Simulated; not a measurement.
Reaction (ligand exchange at the Si–N bond): `CN[SiH](N)S` + NH₃ → `N[SiH](N)S` + CH₃NH₂

Isolated molecules relaxed with PBE0-D4/def2-TZVP; ΔE leaves out vibrations. CCSD(T)/CBS is the MP2 limit (def2-TZVPP, def2-QZVPP) plus CCSD(T) − MP2 in def2-TZVPP, frozen cores. This one scheme is used for every species. One conformer a species, not always the lowest.

`CN[SiH](N)S`:

```xyz
13

C    -1.286    0.956   -1.219
N    -0.882    0.373    0.042
Si    0.572   -0.488    0.272
N     0.383   -1.348    1.732
S     2.405    0.593    0.605
H    -0.936    1.987   -1.352
H    -0.878    0.362   -2.041
H    -2.375    0.950   -1.325
H    -1.257    0.854    0.846
H     0.774   -1.223   -1.007
H     1.182   -1.720    2.218
H    -0.458   -1.868    1.917
H     2.756    0.573   -0.690
```

NH₃:

Cartesian coordinates in Å:
```
N -0.182 0.215 -0.010
H -0.009 -0.088 0.941
H -0.522 -0.591 -0.521
H 0.714 0.464 -0.410
```

`N[SiH](N)S`:

Cartesian coordinates in Å:
```
N 0.277 -1.532 0.127
Si 0.211 0.174 0.135
N -0.196 0.643 -1.451
S -1.295 1.179 1.297
H -0.527 -2.071 -0.152
H 0.812 -2.009 0.835
H 1.519 0.587 0.713
H -0.505 1.577 -1.658
H 0.231 0.190 -2.242
H -0.527 1.261 2.395
```

CH₃NH₂:

Z-matrix (Å, degrees):
```
C
N 1 1.453
H 1 1.092 2 109.4
H 1 1.100 2 115.4 3 -121.6
H 1 1.092 2 109.4 3 116.8
H 2 1.012 1 110.6 3 62.6
H 2 1.012 1 110.6 3 -179.3
```

```csv
species,CCSD(T)/CBS(def2) energy (Eh)
`CN[SiH](N)S`,-839.21829
NH₃,-56.50880
`N[SiH](N)S`,-799.97278
CH₃NH₂,-95.75281
```

(1) Work out ΔE.

Largest T1 diagnostic among the species: 0.010.

Results:

(1) ΔE = (-799.97278) + (-95.75281) − (-839.21829) − (-56.50880) = 0.00150 Eh = +0.9 kcal/mol.

The D4 term adds +1.2 kcal/mol with B3LYP and +0.8 kcal/mol with PBE0; it sums over pairs of atoms, weighted by their polarisabilities, and B3LYP, whose exchange is more repulsive, gets the larger term. In def2-TZVPP, CCSD(T) changes the Hartree–Fock value by +2.0 kcal/mol (the triples alone add +0.3 kcal/mol) and MP2 changes it by +2.2 kcal/mol.

B3LYP here is the variant with VWN-RPA as its local correlation; programs differ in this.

Wall times of runs on species here (4 to 13 atoms): PBE0-D4/def2-TZVPP single point (4 runs), 0.46 to 4.7 s each on 2 to 4 threads; CCSD(T)/def2-QZVPP single point, 10 s on 2 threads; PBE0-D4/def2-TZVP vibrational analysis (3 runs), 7.5 s to 3.1 min each on 2 threads; MP2/def2-QZVPP single point (3 runs), 4.9 to 29 s each on 2 to 4 threads; PBE0-D4/def2-TZVP relaxation (4 runs), 2.4 s to 2.1 min each on 2 to 4 threads; CCSD(T)/def2-TZVPP single point (4 runs), 1.6 s to 4.1 min each on 2 to 4 threads. They ran on AMD EPYC 7R13 or Arm Neoverse V1 (where recorded). Some hosts were shared, and the program was a development build.
